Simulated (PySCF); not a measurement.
C6H4ClNO2: calculation and literature

Cartesian coordinates in Å; atom numbers follow the order of the lines, from 1:
```xyz
14

O    -2.9313    0.9718    0.3086
N    -2.3482   -0.0682    0.0912
O    -2.8857   -1.1406   -0.0808
C    -0.9079   -0.0263    0.0332
C    -0.2511    1.1837    0.2279
C     1.1269    1.2239    0.1735
C     1.8359    0.0533   -0.0745
Cl    3.5523    0.1035   -0.1424
C     1.1786   -1.1572   -0.2676
C    -0.1995   -1.1968   -0.2145
H    -0.8304    2.0741    0.4195
H     1.6541    2.1526    0.3217
H     1.7455   -2.0546   -0.4566
H    -0.7397   -2.1197   -0.3612
```

Measured values that the calculation should reproduce: δ ¹³C C7 141.6 ppm (measured; solution, CDCl3; Viesser, Ducati, Tormena, Autschbach, PCCP 2018 (ESI)).
δ ¹³C C7 140.1 ppm (measured; solution, DMSO-d6; Viesser, Ducati, Tormena, Autschbach, PCCP 2018 (ESI)).

PySCF calculation with GFN2-xTB structure and shieldings: GIAO PBE0/pcSseg-1; no solvent, rapidly exchanging positions averaged, relativity neglected, single conformer.

Task: How close does the calculation come?

Result: 
Reference values: measured (solution, CDCl3; Viesser, Ducati, Tormena, Autschbach, PCCP 2018 (ESI)).
| atoms | quantity | reference | computed | computed, scaled |
| --- | --- | --- | --- | --- |
| C7 | δ ¹³C | 141.6 | 154.6 | 143.0 |

Reference values: measured (solution, DMSO-d6; Viesser, Ducati, Tormena, Autschbach, PCCP 2018 (ESI)).
```tsv
atoms	quantity	reference	computed	computed, scaled
C7	δ ¹³C	140.1	154.6	143.0
```

Computed shifts are σ(ref) − σ with the named reference compound (TMS for H and C) calculated as an isolated molecule at the same level. The measured values may be among those fitted. Shieldings were converted by linear fits to measured shifts (mostly CDCl3, TMS scale, for H and C): ¹³C: δ = 179.97 − 0.974σ -5.5 per attached Cl (rms 2.1 ppm, 958 shifts, 2.3 ppm with the 13 outliers that the fit left out). Occasional misses reach two or three times the rms, and more in compound classes unlike the fitted ones.

Task: How far are the unscaled ¹³C shifts from the references?

Result: Mean signed difference +13.75 ppm, mean absolute 13.75 ppm over 2 comparisons; the largest is +14.5 ppm at C7 (aromatic carbon bearing chlorine).

Carbons that carry Cl, above all several Cl atoms, come out too deshielded, partly because spin–orbit coupling is missing.

Run time: the PBE0/pcSseg-1 NMR shielding run behind this (14 atoms in its input) took 52 s (wall time) on one thread of Intel Xeon Platinum 8375C, with a peak memory of 0.84 GiB. The host was shared, so the time is rough.
